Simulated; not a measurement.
Reactions of BH$_{6}$SbSi (`[BH2][SbH][SiH3]`).

Isolated molecules relaxed with PBE0-D4/def2-TZVP; ΔE leaves out vibrations. CBS: MP2 limit from def2 TZ/QZ plus the TZ coupled-cluster correction, frozen cores. This one scheme is used for every species. Functionals use def2-TZVPP. Elements past krypton have def2 core potentials. For Ga, Sb, Se outer-core shells are correlated without core-valence functions, which leaves a few kJ/mol of doubt a bond. Scalar relativity is left out up to krypton. Each species was taken in one conformer, which may not be the lowest.

```tsv
reaction	ωB97M-V (kcal/mol)	HF/CBS(def2) (kcal/mol)
`[BH2][SbH][SiH3]` + `CC(O)[SeH]` → `B[Se]C(C)O` + `[SiH3][SbH2]`	-22.7	-20.7
`[BH2][SbH][SiH3]` + `N=CO` → `BN=CO` + `[SiH3][SbH2]`	-22.8	-21.2
`[BH2][SbH][SiH3]` + `[SiH3][S][GaH][SiH3]` → `[SiH3][S][SbH][SiH3]` + `[BH2][GaH][SiH3]`	21.1	22.0
`[BH2][SbH][SiH3]` + NH₃ → `[NH2][SbH][SiH3]` + BH₃	12.6	9.6
`[BH2][SbH][SiH3]` + `O[SiH2]S` → `BO[SiH2]S` + `[SiH3][SbH2]`	-29.2	-32.5
`[BH2][SbH][SiH3]` + `CCC(C)O` → `BCC(C)O` + `[CH3][SbH][SiH3]`	-0.9	-0.9
`[BH2][SbH][SiH3]` + `NC[SiH2]F` → `[F][SbH][SiH3]` + `B[SiH2]CN`	37.9	38.1
`[BH2][SbH][SiH3]` + `CCO[SiH2]C` → `CC[O][SbH][SiH3]` + `B[SiH2]C`	35.6	36.7
`[BH2][SbH][SiH3]` + `C=CS` → `BSC=C` + `[SiH3][SbH2]`	-22.7	-21.5
`[BH2][SbH][SiH3]` + `[OH][GaH2]` → `B[O][GaH2]` + `[SiH3][SbH2]`	-29.7	-34.0
```

**Question.** Give the CCSD(T)/CBS values in the same order. (Estimate.)

**Answer.** The program gave: -22.3, -20.0, 21.4, 13.5, -27.1, 0.0, 39.1, 35.1, -21.3, -26.8 kcal/mol.

Largest T1 diagnostic: 0.016, for `B[O][GaH2]`.

Wall-clock times of runs on species here (4 to 15 atoms): PBE0-D4/def2-TZVPP single point (27 runs), 0.45 to 6.5 s each on 2 to 4 threads, plus one NVIDIA H100 GPU for 2 of the runs; PBE0-D4/def2-TZVP vibrational analysis (22 runs), 3.5 s to 5.6 min each on 2 to 4 threads. They ran on various AMD EPYC, Arm Neoverse and Intel Xeon processors (where recorded). Some hosts and some GPUs were shared, so the times are rough. The program was a development build.
